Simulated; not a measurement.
Problem. These are the eigenvalues of the occupied orbitals of an atom or ion with whole-number occupations (hartree). Method: Dirac Kohn-Sham, LB94 model potential, spin-unpolarised, spherical densities, finite nucleus; Fermi nuclear charge, rms radius of each element as measured or else 0.836 A^(1/3) + 0.57 fm; computed with a radial shooting solver on a logarithmic mesh with Libxc functionals.

1s1/2: -3860.171
2s1/2: -733.4007
2p1/2: -708.4468
2p3/2: -594.4855
3s1/2: -203.4086
3p1/2: -191.8424
3p3/2: -165.8412
3d3/2: -146.8992
3d5/2: -141.4824
4s1/2: -70.48891
4p1/2: -65.30773
4p3/2: -58.59628
4d3/2: -50.13467
4d5/2: -48.86285
4f5/2: -37.78174
4f7/2: -37.44920

Which element is it, and in what charge state? The configuration may be excited. Open shells, if any, fill j = l - 1/2 first.

Solution. Z = 88, radium, charge +28: Ra28+ in [Kr] 4d10 4f14. The list shows which subshells hold electrons but not how many an open one holds; the 1s level, -3860.2 hartree, gives Z - s = 87.9 by -(Z - s)^2/2, which with screening and relativity narrows Z to a few neighbours, and the depths of the outer levels then fix element, charge and occupations together.

Timing: the calculation behind this took 0.18 s of wall time on one thread (processor not recorded).
